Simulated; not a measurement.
The numbers below are computed, except where a source is named.
Species: Fm III. Configuration: [Rn] 5f12. Level of theory: Dirac Kohn-Sham, PBE, spin-unpolarised, spherical densities, point nucleus; open shells are shared between the two j in proportion to 2j + 1; speed of light set to 13703.6 atomic units (100 times the physical value, a model run) (a radial shooting solver on a logarithmic mesh with Libxc functionals).

Normalised radial functions P(r) = r R(r) (large component), r in bohr:

r	5d3/2	5d5/2	6p1/2
0.002554	0.0003	0.0003	0.0055
0.003966	0.0009	0.0009	0.0125
0.006207	0.0032	0.0032	0.0272
0.009638	0.0109	0.0108	0.0548
0.01496	0.0341	0.0341	0.0991
0.02342	0.0988	0.0988	0.1496
0.03637	0.2409	0.2409	0.1527
0.05647	0.4564	0.4564	0.0280
0.08838	0.5389	0.5389	-0.1878
0.1372	0.0759	0.0759	-0.1457
0.2131	-0.6967	-0.6967	0.2437
0.3335	-0.3737	-0.3737	0.1342
0.5178	1.0022	1.0022	-0.4395
0.8041	1.2545	1.2546	-0.0196
1.258	0.4646	0.4646	0.8155
1.954	0.0599	0.0599	0.7490
3.034	0.0020	0.0020	0.2601
4.749	0.0000	0.0000	0.0295

5d3/2: eigenvalue -153.59 eV, 2 radial nodes at r = 0.143, 0.378 bohr, <r> = 0.747 bohr, 90 % of the charge inside 1.08 bohr. 5d5/2: eigenvalue -153.59 eV, 2 radial nodes at r = 0.143, 0.378 bohr, <r> = 0.747 bohr, 90 % of the charge inside 1.08 bohr. 6p1/2: eigenvalue -35.765 eV, 4 radial nodes at r = 0.0599, 0.164, 0.367, 0.811 bohr, <r> = 1.72 bohr, 90 % of the charge inside 2.49 bohr.

Cost: the run behind this took 0.23 s of wall time on one thread (processor not recorded).
